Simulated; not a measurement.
N4+, 3 electrons, occupied as [He] 2s1 (the NIST ground configuration). Calculated with a radial shooting solver on a logarithmic mesh with Libxc functionals: scalar-relativistic Kohn-Sham, r2SCAN, spin-polarised, spherical densities, finite nucleus; open shells are filled with parallel spins first; meta-GGA in the generalised Kohn-Sham scheme; Fermi nuclear charge, rms radius 2.5582 fm.

Normalised radial functions P(r) = r R(r), r in bohr:

r	1s down
0.01747	0.5465
0.02117	0.6451
0.02586	0.7624
0.03158	0.8946
0.03827	1.0345
0.04674	1.1910
0.05664	1.3473
0.06917	1.5088
0.08449	1.6583
0.1024	1.7774
0.125	1.8602
0.1515	1.8843
0.1851	1.8371
0.226	1.7079
0.2739	1.5085
0.3345	1.2383
0.4053	0.9469
0.495	0.6482
0.6046	0.3927
0.7326	0.2116
0.8948	0.0923
1.084	0.0340
1.324	0.0093
1.617	0.0018
1.96	0.0003
2.394	0.0000
2.9	0.0000
3.543	0.0000

1s down: eigenvalue -483.65 eV, 0 radial nodes, <r> = 0.228 bohr, 90 % of the charge inside 0.407 bohr.

Time and hardware: the calculation behind this took 0.05 s of wall time on one thread (processor not recorded).
